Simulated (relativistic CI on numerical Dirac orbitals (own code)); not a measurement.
# Sensitivity of the levels of Rn50+ to α and to the nuclear radius

These numbers are calculated, not measured: Dirac-Coulomb-Breit CI, KLI orbitals optimised for each configuration, derivatives by finite differences, unscaled Slater integrals, QED left out (own radial code, finite nucleus).

CI space (outside the closed core [Ar] 3d10): 4s²4p⁶, 4s²4p⁵4d, 4s²4p⁵4f, 4s4p⁶4d, 4s4p⁶4f, 4p⁶4d², 4p⁵4d³, 4p⁵4d²4f. Double excitations out of closed p, d and f shells are left out; levels of such configurations are missing from the list, as are those of other unlisted configurations, and high levels can miss mixing partners.

With x = (α/α₀)² − 1 an excitation energy changes as ω = ω₀ + qx; K = 2q/ω₀ is the relative enhancement. Terms are leading LS components, so labels can repeat. The field-shift factor is F = δν/δ⟨r²⟩ for the transition from the lowest level.

Lowest level 4s²4p⁶ ¹S0.

| Level | ω₀ (cm⁻¹) | q (cm⁻¹) | F (GHz/fm²) |
| --- | --- | --- | --- |
| 4s²4p⁵4d ³P°0 | 1548496 | 92260 | 28.4 |
| 4s²4p⁵4d ³P°1 | 1602813 | 106600 | 29.5 |
| 4s²4p⁵4d ³F°3 | 1625310 | 93920 | 26.1 |
| 4s²4p⁵4d ³D°2 | 1640542 | 94940 | 28.4 |
| 4s²4p⁵4d ³F°4 | 1935587 | 451500 | 42.6 |
| 4s²4p⁵4d ¹D°2 | 1961734 | 452800 | 46.4 |
| 4s²4p⁵4d ³D°3 | 2016360 | 451500 | 47.7 |
| 4s²4p⁵4d ¹P°1 | 2191192 | 483900 | 33.3 |
| 4s²4p⁵4d ³F°2 | 3281453 | 2.3e+06 | -673 |
| 4s²4p⁵4d ¹P°1 | 3487957 | 2.275e+06 | -652 |
| 4s²4p⁵4d ³P°2 | 3637020 | 2.661e+06 | -649 |
| 4s²4p⁵4d ³F°3 | 3662736 | 2.662e+06 | -654 |
| 4s²4p⁵4f ³D1 | 3833087 | 551000 | -233 |

At this charge energies of transitions that change n are usually good to better than 1 %, and those within a shell (Δn = 0) to a few per cent.

(1) Which transition from the lowest level has the largest |K|?

## Answers

(1) 4s²4p⁵4d ³P°2 at 3637020 cm⁻¹, K = 1.46.
